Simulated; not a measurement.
Ge, configuration [Ar] 3d10 4s2 4p1 5p1 (not the ground configuration).

All-electron calculation, Dirac Kohn-Sham, PBEsol, spin-unpolarised, spherical densities, point nucleus; open shells fill j = l - 1/2 first. Program: a radial shooting solver on a logarithmic mesh with Libxc functionals.

Energy parts (hartree):
total: -2097.20527
kinetic: 2141.46821
electron-nucleus: -5057.04605
Hartree: 896.22305
exchange-correlation: -77.85048

Orbitals (lengths in bohr, moments of r in powers of bohr; r(90%) holds 90 % of the orbital's charge):
| orbital | occ. | eigenvalue (hartree) | <r^2> | r(90%) | <1/r> |
|---|---|---|---|---|---|
| 1s1/2 | 2 | -402.5613 | 0.002976 | 0.0840 | 32.37 |
| 2s1/2 | 2 | -50.54988 | 0.05205 | 0.325 | 7.144 |
| 2p1/2 | 2 | -44.99792 | 0.04038 | 0.297 | 7.108 |
| 2p3/2 | 4 | -43.82809 | 0.04187 | 0.302 | 6.914 |
| 3s1/2 | 2 | -6.37621 | 0.4503 | 0.935 | 2.291 |
| 3p1/2 | 2 | -4.54668 | 0.4828 | 0.985 | 2.164 |
| 3p3/2 | 4 | -4.38945 | 0.4990 | 1.00 | 2.118 |
| 3d3/2 | 4 | -1.28941 | 0.6875 | 1.24 | 1.790 |
| 3d5/2 | 6 | -1.26787 | 0.6977 | 1.25 | 1.777 |
| 4s1/2 | 2 | -0.60225 | 4.742 | 3.04 | 0.6447 |
| 4p1/2 | 1 | -0.29317 | 7.592 | 3.91 | 0.5096 |
| 4p3/2 | 0 | -0.28427 | 7.843 | 3.97 | 0.5006 |
| 5s1/2 | 0 | -0.07948 | 52.67 | 10.1 | 0.1852 |
| 5p1/2 | 1 | -0.04340 | 88.35 | 12.8 | 0.1388 |
| 5p3/2 | 0 | -0.04278 | 89.67 | 12.9 | 0.1378 |
| 4d3/2 | 0 | -0.02651 | 84.41 | 13.1 | 0.1478 |
| 4d5/2 | 0 | -0.02643 | 84.73 | 13.1 | 0.1474 |

The highest occupied level is 5p1/2 at -1.181 eV. The configuration is held as typed, so some empty levels lie below it. Summed over all electrons, <r^2> = 116.6 bohr^2, which gives a Langevin (diamagnetic) susceptibility term of -92.3 x 10^-6 cm^3/mol.

Run time: the run behind this needed 0.16 s of wall time on one thread (processor not recorded).
